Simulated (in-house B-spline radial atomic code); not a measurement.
# RPA and G0W0 on r2SCAN: Fr⁷⁺

Configuration [Xe] 4f14 5d10 6s2, mean-field start r2SCAN. Computed with a B-spline radial code for spherical atoms: all electrons, scalar-relativistic (spin-free one-electron X2C), finite nucleus, each spin shell either full or empty, empty states to l = 9 with an (l + 1/2)⁻⁴ tail; G0W0 by contour deformation at full frequency.

Without the two-electron picture change, the correlation of inner shells comes somewhat too large for so heavy an element.

Command:
```bash
python run_gw.py task.json out
```
Settings (radii: box in bohr, nucleus in fm):
```
Z                        87
electrons                80
configuration            [Xe] 4f14 5d10 6s2
hamiltonian              x2c
method                   r2scan
lmax                     9
rms_radius               5.6951
spin_polarised           False
box_radius               8.41
intervals                65
ion_configuration        [Xe] 4f14 5d10 6s1
```

Time taken, with all properties: 11 s on 1 thread of Arm Neoverse V1, on a shared host.

Energies (hartree):

```
                                     term         value
                         mean-field total  -24254.46765
Hartree-Fock functional on these orbitals  -24248.01036
                      direct second order       -8.2439
                    second-order exchange        2.0312
                         SOSEX correction         1.924
```

What is the RPA correlation energy, and what remains with SOSEX?

RPA gives -7.3279 hartree (-2.49 eV per electron); RPA + SOSEX gives -5.4038, and the second-order doubles -6.2126 hartree (no singles). RPA lacks exchange-type terms and so overcorrelates at short range.

Quasi-particle levels (eV):

| level | occupied | mean field | Σx - vxc | Σc | QP weight | G0W0 |
| --- | --- | --- | --- | --- | --- | --- |
| 6s | yes | -102.28 | -3.85 | ? | ? | ? |
| 5d | yes | -139.51 | -10.02 | 0.14 | 0.880 | -149.39 |
| 6p | no | -80.61 | 6.23 | -1.80 | 0.973 | -76.18 |

G0W0 = mean field + (Σx - vxc) + Σc, with Σc (partial-wave tail included) taken at the quasi-particle energy. Only the outer levels were computed. Levels of low weight are left out.

Where does G0W0 put 6s?

At -108.96 eV, with Σc = -2.82 eV and a quasi-particle weight of 0.972. The tabulated removal energy is 106 ± 2.1 eV (NIST, tabulated theory); the calculation leaves out spin-orbit coupling, Breit and QED terms, and what these don't explain is the method's own error.

What does it cost to remove one electron (to [Xe] 4f14 5d10 6s1) by differences of total energies, each species on its own start (correlation terms add to the Hartree-Fock functional)?

r2SCAN 108.23 eV, Hartree-Fock functional 105.76 eV, + RPA 108.79 eV, + RPA + SOSEX 108.16 eV, + second order 109.79 eV. Tabulated: 106 ± 2.1 eV (NIST, tabulated theory); the calculation leaves out spin-orbit coupling, Breit and QED terms, and what these don't explain is the method's own error.
